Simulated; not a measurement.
`BC1O[AsH][SiH2]1` + `[OH][Al]([OH])[F]` → `B[O][Al]([OH])[F]` + `C1O[AsH][SiH2]1`  (ligand exchange at a B–C bond)

Computed with an electronic-structure code on PBE0-D4/def2-TZVP structures; ΔE is electronic, products minus reactants. CCSD(T)/CBS adds triple-zeta CCSD(T) − MP2 to the extrapolated MP2 energy (def2 sets, frozen cores). DFT in def2-TZVPP. For As outer-core shells are correlated without core-valence functions, which leaves a few kJ/mol of doubt a bond. Scalar relativity is left out up to krypton. Each species was taken in one conformer, which may not be the lowest.

CCSD(T)/CBS gives -114.2 kJ/mol.

Problem. Another level gave -122.0 kJ/mol. Which?
A. r2SCAN-D4/def2-TZVPP
B. PBE-D4/def2-TZVPP
C. CCSD/def2-TZVPP
D. CCSD(T)/def2-TZVPP

Solution. C. CCSD/def2-TZVPP -122.0, r2SCAN-D4 -108.1, PBE-D4 -97.2, CCSD(T)/def2-TZVPP -115.7 kJ/mol.

Largest T1 diagnostic among the species: 0.014.

From PBE to PBE0 (25 % exact exchange), in def2-TZVPP and without D4, ΔE moves by −7.2 kJ/mol. In def2-TZVPP, CCSD(T) changes the Hartree–Fock value by +38.8 kJ/mol (the triples alone add +6.2 kJ/mol) and MP2 changes it by +41.2 kJ/mol.

CCSD(T)/CBS has its own doubt, a few kJ/mol and more with outer-core shells, so smaller differences from it don't rank the levels.

Wall-clock times of runs on species here (6 to 11 atoms): PBE-D4/def2-TZVPP single point (4 runs), 1.9 to 3 s each; CCSD(T)/def2-TZVPP single point (4 runs), 27 s to 2.1 min each. They ran on 2 to 4 threads of Arm Neoverse V1 or Intel Xeon Platinum 8581C (where recorded). Some hosts were shared, so the times are rough. The program was a development build.
